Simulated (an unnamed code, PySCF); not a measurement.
Series SiXY, Y = chloro, computed as singlets and as triplets. All species are isolated molecules in the gas phase. One relaxed conformer stands for each flexible species; it need not be the lowest. Strings in code marks are SMILES.

Quantity: adiabatic spin-state energy, in eV. HF references are unrestricted for open shells and restricted for singlets. The restricted reference of `[SiH3][Si]Cl` and `[SiH]Cl` is unstable towards unrestricted orbitals.

Level 1: frozen-core CCSDT(Q)/6-31g // PBE0-D3(BJ)/def2-TZVP (unnamed code)
Level 2: frozen-core CCSD(T)/6-31g // PBE0-D3(BJ)/def2-TZVP (unnamed code)
Level 3: LDA/cc-pVTZ // PBE0-D3(BJ)/def2-TZVP (unnamed code)
Level 4: PBE-D3(BJ)/def2-TZVP // PBE0-D3(BJ)/def2-TZVP (PySCF)

```json
[
 {"species": "`[C-]#[N+][Si]Cl`: multiplicity 3 minus multiplicity 1", "level 2": "2.05", "level 3": "2.11", "level 4": "1.95"},
 {"species": "`Cl[Si]Cl`: multiplicity 3 minus multiplicity 1", "level 2": "2.10", "level 3": "2.37", "level 4": "2.17"},
 {"species": "`N[Si]Cl`: multiplicity 3 minus multiplicity 1", "level 2": "2.34", "level 3": "2.48", "level 4": "2.28"},
 {"species": "`O[Si]Cl`: multiplicity 3 minus multiplicity 1", "level 2": "2.56", "level 3": "2.71", "level 4": "2.48"},
 {"species": "`S[Si]Cl`: multiplicity 3 minus multiplicity 1", "level 2": "1.80", "level 3": "2.04", "level 4": "1.84"},
 {"species": "`[SiH3][Si]Cl`: multiplicity 3 minus multiplicity 1", "level 2": "0.76", "level 3": "1.01", "level 4": "0.84"},
 {"species": "`[SiH]Cl`: multiplicity 3 minus multiplicity 1", "level 2": "1.18", "level 3": "1.45", "level 4": "1.31"}
]
```

Q: What does level 1 give for each?

A: 
- `[C-]#[N+][Si]Cl`: multiplicity 3 minus multiplicity 1: 2.05
- `Cl[Si]Cl`: multiplicity 3 minus multiplicity 1: 2.11
- `N[Si]Cl`: multiplicity 3 minus multiplicity 1: 2.34
- `O[Si]Cl`: multiplicity 3 minus multiplicity 1: 2.56
- `S[Si]Cl`: multiplicity 3 minus multiplicity 1: 1.80
- `[SiH3][Si]Cl`: multiplicity 3 minus multiplicity 1: 0.76
- `[SiH]Cl`: multiplicity 3 minus multiplicity 1: 1.18
